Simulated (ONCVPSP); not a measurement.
Logarithmic derivatives: actinium, ONCV

| Item | Value |
| --- | --- |
| Element | actinium |
| Generator | ONCVPSP 4.0.1 |
| Type | optimised norm-conserving Vanderbilt (ONCV) |
| Functional | PBE |
| Relativity | scalar-relativistic |
| Frozen core | [Xe] 4f14 5d10 |
| Valence charge | 11 |
| Reference configuration | 6s2 6p6 6d1 7s0.5 (charge +1.5) |
| Partial waves | 6s+7s: rc 2.70 bohr, ncon 4, nbas 7, qcut 3.6 1/bohr, 2 projectors; 6p: rc 1.95 bohr, ncon 5, nbas 9, qcut 4.4 1/bohr, 1 projector; 6d: rc 4.00 bohr, ncon 3, nbas 7, qcut 4.6 1/bohr, 2 projectors, debl 3.2 Ha; f scattering state at 0.22 Ha: rc 3.65 bohr, ncon 4, nbas 8, qcut 3.5 1/bohr, 3 projectors, debl 3 Ha |
| Local potential | polynomial inside 1.50 bohr (lpopt 5, dvloc0 0 Ha) |
| Core correction | Teter function fitted to the true core (icmod 2), fcfact 0.4 |

In the f channel the program set the typed energies aside and used -0.322, 2.678, 5.678 Ha.

The phase is arctan(r·R′/R) of the radial function R(r), unwrapped; energies in Ha, scanned from -3 to 5 Ha. A pole is an energy at which the radial function vanishes at the test radius. The pseudo phase is shifted by a multiple of π to meet the all-electron one at the reference energy, and phase errors are pseudo minus all-electron; the curves can meet again beyond the range given. Levels narrower than the energy grid can be missing from the lists of poles. Where the grid stepped over a known ghost or core level, its pole and its step of π were put in at the level’s energy.

A narrow feature of the pseudo curve, probably an extra level, lies near -0.80 Ha in the p channel; the grid steps over it, so the window and error are not given (n/a).

For each channel, where are the poles, and over which energies does the pseudopotential scatter like the atom?

| channel | radius (bohr) | reference energy (Ha) | poles, all-electron | poles, pseudo | unbroken range about the reference energy with phases within 0.05 rad | phase error 1 Ha above the reference energy (rad) |
| --- | --- | --- | --- | --- | --- | --- |
| s | 2.73 | -0.41 | -1.70, 1.94 | -1.81, -1.70, 1.91 | -1.8 to 3.1 | +0.000 |
| p | 1.98 | -1.07 | 0.81 | 1.03 | n/a | n/a |
| d | 4.06 | -0.38 | -0.23, 1.27, 3.63 | -0.23, 1.22, 3.49, 4.19 | below 0.2 | -0.033 |
| f | 3.71 | -0.32 | -0.28, 0.98, 3.12 | -0.26, 3.06 | -0.3 to -0.3 | +2.615 |

Note: ghosts flagged at negative energy: s at -49.3 eV, p at -19.7 eV; GHOST(+) flagged for d at 107.3 eV, f at 181.7 eV. A true bound ghost makes a file unfit for plane-wave use.

Phases in the s channel:

| E (Ha) | all-electron | pseudo |
| --- | --- | --- |
| -2.98 | 1.323 | 4.464 |
| -2.76 | 1.294 | 4.435 |
| -2.54 | 1.248 | 4.388 |
| -2.32 | 1.156 | 4.296 |
| -2.10 | 0.827 | 3.964 |
| -1.88 | -1.151 | 1.989 |
| -1.66 | -1.609 | -1.608 |
| -1.44 | -1.732 | -1.732 |
| -1.22 | -1.814 | -1.813 |
| -1.00 | -1.897 | -1.897 |
| -0.78 | -2.007 | -2.007 |
| -0.56 | -2.190 | -2.190 |
| -0.34 | -2.555 | -2.555 |
| -0.12 | -3.260 | -3.260 |
| 0.10 | -3.922 | -3.921 |
| 0.32 | -4.249 | -4.248 |
| 0.54 | -4.411 | -4.411 |
| 0.76 | -4.506 | -4.506 |
| 0.98 | -4.569 | -4.569 |
| 1.20 | -4.614 | -4.614 |
| 1.42 | -4.649 | -4.650 |
| 1.64 | -4.678 | -4.680 |
| 1.86 | -4.704 | -4.707 |
| 2.08 | -4.727 | -4.732 |
| 2.30 | -4.750 | -4.757 |
| 2.52 | -4.774 | -4.785 |
| 2.74 | -4.800 | -4.819 |
| 2.96 | -4.830 | -4.864 |
| 3.18 | -4.869 | -4.933 |
| 3.40 | -4.923 | -5.070 |
| 3.62 | -5.008 | -5.476 |
| 3.84 | -5.168 | -6.805 |
| 4.06 | -5.566 | -7.445 |
| 4.28 | -6.543 | -7.625 |
| 4.50 | -7.238 | -7.707 |
| 4.72 | -7.487 | -7.756 |
| 4.94 | -7.602 | -7.790 |

The ONCVPSP run behind this needed 5.4 s (wall time) on one thread (processor not recorded).
